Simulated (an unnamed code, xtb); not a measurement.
PBE against PBE0 for Sn(Me)4 (SMILES [CH3][Sn]([CH3])([CH3])[CH3]), multiplicity 1. Each level is taken at its own relaxed geometries (xtb for GFN2-xTB; the unnamed code for the rest; where no basis is named, def2-TZVP with def2 ECPs; DFT functionals carry a dispersion term only where D3 is named).

The structure compared is the lowest at PBE0 among those that both levels reach and that pass the checks made (modes over 15 cm⁻¹, clear bonding, no singlet with degenerate open orbitals and, where defined, T1 under 0.022 for singlets or 0.03 for open shells and <S²> within 0.1 of the pure value). Its geometry at PBE:

```xyz
17

C     -0.2803    -1.4844    -1.5596
Sn     0.0000     0.0000     0.0000
C     -0.0580     1.9870    -0.8732
C     -1.5839    -0.1896     1.4729
C      1.9222    -0.3131     0.9598
H     -1.2497    -1.3375    -2.0537
H     -0.2529    -2.4949    -1.1309
H      0.5150    -1.3993    -2.3118
H      0.7376     2.0959    -1.6220
H      0.0845     2.7480    -0.0946
H     -1.0266     2.1591    -1.3608
H     -2.5625    -0.0344     0.9999
H     -1.5653    -1.1907     1.9235
H     -1.4544     0.5569     2.2676
H      1.9648    -1.3155     1.4058
H      2.7329    -0.2196     0.2252
H      2.0768     0.4316     1.7517
```
Charge 0, spin multiplicity 1.

```json
[
 {"quantity": "mean C–H bond (Å)", "GFN2-xTB": "1.084", "PBE": "1.098", "PBE0": "…"},
 {"quantity": "mean C–Sn bond (Å)", "GFN2-xTB": "2.194", "PBE": "2.171", "PBE0": "…"},
 {"quantity": "highest mode (cm⁻¹)", "GFN2-xTB": "3050", "PBE": "3073", "PBE0": "…"},
 {"quantity": "harmonic zero-point energy (kcal/mol)", "GFN2-xTB": "88.71", "PBE": "87.49", "PBE0": "…"}
]
```

Q: Estimate the withheld PBE0 values from the levels shown.

A: 
- mean C–H bond (Å), PBE0: 1.091
- mean C–Sn bond (Å), PBE0: 2.150
- highest mode (cm⁻¹), PBE0: 3151
- harmonic zero-point energy (kcal/mol), PBE0: 90.06

PBE − PBE0: mean C–H bond (Å) +0.007; mean C–Sn bond (Å) +0.021; highest mode (cm⁻¹) -78; harmonic zero-point energy (kcal/mol) -2.57.

The ab initio and DFT runs are restricted. Only some starts were tried; other isomers or loose complexes may lie lower. Modes are matched by rank, not by symmetry. 

PBE0 is itself an approximate functional, so these are differences between two approximations. Differences are taken before rounding.
Bonds are judged by distance (1.2 times the sum of covalent radii, 1.32 for bridging hydrogen, 1.5 where pieces are held stiffly; atoms across a flat four-ring of two O, N, S or halogen bridges, and doubly bridged s-block atoms, are not joined).
